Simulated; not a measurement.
Reactions of CH$_{2}$OSe (`O=C[SeH]`).

Isolated molecules relaxed with PBE0-D4/def2-TZVP; ΔE leaves out vibrations. CCSD(T)/CBS is the MP2 limit (def2-TZVPP, def2-QZVPP) plus CCSD(T) − MP2 in def2-TZVPP, frozen cores. This one scheme is used for every species. Functionals use def2-TZVPP. For Ge, Se outer-core shells are correlated without core-valence functions, which leaves a few kJ/mol of doubt a bond. Scalar relativity is left out up to krypton. Each species was taken in one conformer, which may not be the lowest.

```json
{"reaction": "`O=C[SeH]` + `OC=S` → `OC(=S)[SeH]` + `C=O`", "CCSD(T)/CBS(def2) (kcal/mol)": "1.2"}
{"reaction": "`O=C[SeH]` + `FC[SiH3]` → `FC([SiH3])[SeH]` + `C=O`", "CCSD(T)/CBS(def2) (kcal/mol)": "7.3"}
{"reaction": "`O=C[SeH]` + `C=CN=C` → `C=C/N=C\\[SeH]` + `C=O`", "CCSD(T)/CBS(def2) (kcal/mol)": "5.7"}
{"reaction": "`O=C[SeH]` + H₂Se → `[SeH][SeH]` + `C=O`", "CCSD(T)/CBS(def2) (kcal/mol)": "?"}
{"reaction": "`O=C[SeH]` + `[GeH3][NH][GeH3]` → `O=C[Se][GeH3]` + `[NH2][GeH3]`", "CCSD(T)/CBS(def2) (kcal/mol)": "-14.4"}
{"reaction": "`O=C[SeH]` + `OC=S` → `O=COC=S` + H₂Se", "CCSD(T)/CBS(def2) (kcal/mol)": "?"}
```

(1) Fill in the missing values. (Best estimate.)

Largest T1 diagnostic: 0.018, for `O=COC=S`.

## Answers

(1) The program gave: `O=C[SeH]` + H₂Se → `[SeH][SeH]` + `C=O`: -0.1 kcal/mol; `O=C[SeH]` + `OC=S` → `O=COC=S` + H₂Se: -3.3 kcal/mol.

Wall times of runs on species here (3 to 10 atoms): PBE0-D4/def2-TZVPP single point (14 runs), 0.35 to 3.6 s each; PBE0-D4/def2-TZVP relaxation (14 runs), 3.7 to 45 s each; MP2/def2-QZVPP single point (11 runs), 9 to 30 s each; PBE0-D4/def2-TZVP vibrational analysis (11 runs), 4 s to 1.8 min each. They ran on 2 to 4 threads of various AMD EPYC, Arm Neoverse and Intel Xeon processors (where recorded). Some hosts were shared, and the program was a development build.
